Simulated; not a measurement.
The gadolinium ion Gd3+, 61 electrons, occupied as [Xe] 4f7 (the NIST ground configuration).

All-electron calculation, Dirac Kohn-Sham, PBEsol, spin-unpolarised, spherical densities, point nucleus; open shells fill j = l - 1/2 first. Program: a radial shooting solver on a logarithmic mesh with Libxc functionals.

Energy parts (hartree):
part                       energy
total                 -11274.9124
kinetic                12296.1951
electron-nucleus      -27647.9988
Hartree                 4322.1865
exchange-correlation    -245.2951

Orbitals (lengths in bohr, moments of r in powers of bohr; <r^-3> diverges for s and p1/2; r(90%) holds 90 % of the orbital's charge):
\begin{tabular}{lrrrrr}
orbital & occ. & eigenvalue (hartree) & <r^-3> & <r^2> & r(90%) \\ \hline
1s1/2 & 2 & -1839.523 & - & 0.0006551 & 0.0396 \\
2s1/2 & 2 & -304.3438 & - & 0.01022 & 0.144 \\
2p1/2 & 2 & -289.0465 & - & 0.007420 & 0.128 \\
2p3/2 & 4 & -263.4893 & 9899 & 0.008654 & 0.137 \\
3s1/2 & 2 & -68.16183 & - & 0.06821 & 0.359 \\
3p1/2 & 2 & -61.53377 & - & 0.06353 & 0.351 \\
3p3/2 & 4 & -56.29211 & 2098 & 0.07061 & 0.369 \\
3d3/2 & 4 & -44.84421 & 352.5 & 0.05636 & 0.342 \\
3d5/2 & 6 & -43.70182 & 313.4 & 0.05834 & 0.347 \\
4s1/2 & 2 & -14.44831 & - & 0.3454 & 0.795 \\
4p1/2 & 2 & -11.86940 & - & 0.3634 & 0.822 \\
4p3/2 & 4 & -10.70122 & 468.3 & 0.4023 & 0.865 \\
4d3/2 & 4 & -6.45294 & 66.81 & 0.4614 & 0.948 \\
4d5/2 & 6 & -6.24187 & 58.56 & 0.4767 & 0.963 \\
5s1/2 & 2 & -2.74043 & - & 1.968 & 1.90 \\
5p1/2 & 2 & -2.02130 & - & 2.440 & 2.14 \\
5p3/2 & 4 & -1.85463 & 66.23 & 2.729 & 2.26 \\
4f5/2 & 6 & -1.24759 & 8.311 & 0.9276 & 1.45 \\
4f7/2 & 1 & -1.21966 & 8.015 & 0.9533 & 1.47 \\
\end{tabular}

The highest occupied level is 4f7/2 at -33.189 eV. For comparison, the ionisation energy in NIST's Atomic Spectra Database is 44.4 eV (semi-empirical). In exact Kohn-Sham theory the highest level is minus the ionisation energy, but local and semilocal functionals leave it too shallow, through self-interaction and a potential that decays too fast; potentials with the right tail come closer. Summed over all electrons, <r^2> = 35.18 bohr^2, which gives a Langevin (diamagnetic) susceptibility term of -27.9 x 10^-6 cm^3/mol. The density falls to 0.001 e/bohr^3 at r = 3.24 bohr.

Beside tabulated values, note that spin-unpolarised runs miss the spin-polarisation part of the exchange energy of open shells.

Timing: the run behind this needed 0.22 s of wall time on one thread (processor not recorded).
